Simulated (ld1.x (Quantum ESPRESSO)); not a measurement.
**Tm (Z = 69): RRKJ pseudisation with BP86, scalar-relativistic reference atom.**

```
Element                 : Tm (Z = 69)
Generator               : ld1.x (Quantum ESPRESSO) 7.5
Type                    : norm-conserving RRKJ (Kleinman–Bylander form)
Functional              : BP86
Relativity              : scalar-relativistic
Frozen core             : [Kr] 4d10
Valence charge          : 23
Reference configuration : 4f13 5s2 5p6 5d0 6s1 6p1
Partial waves           : 5s (bound): rc 1.15 bohr; 5p (bound): rc 1.85 bohr; 5d (bound, empty): rc 2.80 bohr; 4f (bound): rc 0.60 bohr
Local potential         : all-electron potential smoothed inside 0.45 bohr (lloc = -2)
Core correction         : a·sin(br)/r model core, default radius (core density twice the valence density)
```

Occupied shells without a wave of their own: 6p, 6s. They enter only through the test configuration that unscreens the potential, and ld1.x also counts them in the model core charge.

All-electron outer shells of the reference configuration (BP86, scalar-relativistic, ld1.x):

```csv
shell,level (eV),outermost node (bohr),outermost maximum (bohr)
4p,-327.96,0.26,0.49
4d,-173.24,0.24,0.50
5s,-55.09,0.59,1.10
5p,-28.60,0.63,1.26
6s,-4.90,1.49,3.25
4f,-4.76,–,0.50
5d,-1.99,0.72,2.02
6p,-1.89,1.83,4.55
```

(1) Does the generator finish with these settings?

## Answers

(1) No. ld1.x (Quantum ESPRESSO) 7.5 stopped with "compute_chi: n is too large": the Bessel-function wave could not be built (negative determinant in compute_phi), and the routine for χ then failed on it.

Run time: the run behind this lasted 0.17 s of wall time on one thread (processor not recorded).
